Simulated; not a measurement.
Ionisation ladder of cadmium, from Cd+ to Cd5+. Each ion is in the ground configuration listed by NIST, and IE = E(next ion) - E(this ion). Method: scalar-relativistic Kohn-Sham, SCAN, spin-polarised, spherical densities, finite nucleus; open shells are filled with parallel spins first (spin-orbit coupling, left out, can overturn this in heavy ions); meta-GGA in the generalised Kohn-Sham scheme; Fermi nuclear charge, rms radius 4.6087 fm; computed with a radial shooting solver on a logarithmic mesh with Libxc functionals.

| species | configuration | IE, Delta-SCF (eV) | -e(HOMO) (eV) | HOMO | IE, NIST (eV) | kind | error (eV) |
|---|---|---|---|---|---|---|---|
| Cd+ | [Kr] 4d10 5s1 | 17.331 | 13.897 | 5s up | 16.908 | exp. | +0.423 |
| Cd2+ | [Kr] 4d10 | 38.056 | 30.726 | 4d | 37.47 | exp. | +0.588 |
| Cd3+ | [Kr] 4d9 | 53.513 | 45.583 | 4d down | 51 | theory | +2.513 |
| Cd4+ | [Kr] 4d8 | 69.982 | 61.594 | 4d down | 68 | theory | +2.082 |
| Cd5+ | [Kr] 4d7 | 87.360 | 78.556 | 4d down | 87 | theory | +0.360 |

Reference values: NIST Atomic Spectra Database (exp. = measured, semi-emp. = semi-empirical, theory = theoretical value adopted there). Errors are taken from the NIST values before rounding. The ionisation energy per charge of the ion left behind rises most, in proportion, at Cd2+ ([Kr] 4d10), from 8.666 to 12.685 eV. Open shells are spherical and high-spin; term and fine-structure splittings are not resolved.

Time and hardware: 6 timed runs behind this took 0.17 to 0.19 s of wall time each (median 0.17 s), on one thread (processor not recorded).
